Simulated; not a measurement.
Kinetic energies: the exact non-interacting value of the Kohn-Sham orbitals and orbital-free approximations, as 100 (|E| - |E exact|)/|E exact|, negative where the magnitude is too small. Species: Ca [Ar] 4s2; Cm86+ [Ne]; Tc [Kr] 4d5 5s2; Re+ [Xe] 4f14 5d5 6s1. All-electron calculation, non-relativistic Kohn-Sham, PBE, spin-polarised, spherical densities, point nucleus. Program: a radial shooting solver on a logarithmic mesh with Libxc functionals. Every spin shell is full or empty, so the densities are truly spherical. Functionals are evaluated on that one density, not self-consistently.

functional            Ca    Cm86+       Tc      Re+
exact (hartree)  676.672  17603.8  4204.49  15784.0
Thomas-Fermi       -6.94    -5.80    -5.53    -4.75
von Weizsacker    -43.34   -45.36   -56.30   -63.79
TF + vW           +49.72   +48.84   +38.17   +31.46
TF + vW/9          -0.65    +0.27    -0.67    -0.72
TF + vW/5          +4.39    +5.13    +3.21    +2.49
LC94               +0.08    +0.91    +0.08    -0.01
APBEK              +0.20    +0.96    +0.14    +0.02
revAPBEK           +0.51    +1.26    +0.34    +0.16
Perdew 92          -0.64    +0.28    -0.66    -0.72
LKT               +27.92   +28.16   +20.36   +16.29
DePristo-Kress     +0.01    +0.94    -0.06    -0.22
Ernzerhof          -0.13    +1.08    -0.37    -0.51

Run times: 4 timed runs behind this took 0.11 to 0.34 s of wall time each, on one thread (processor not recorded).
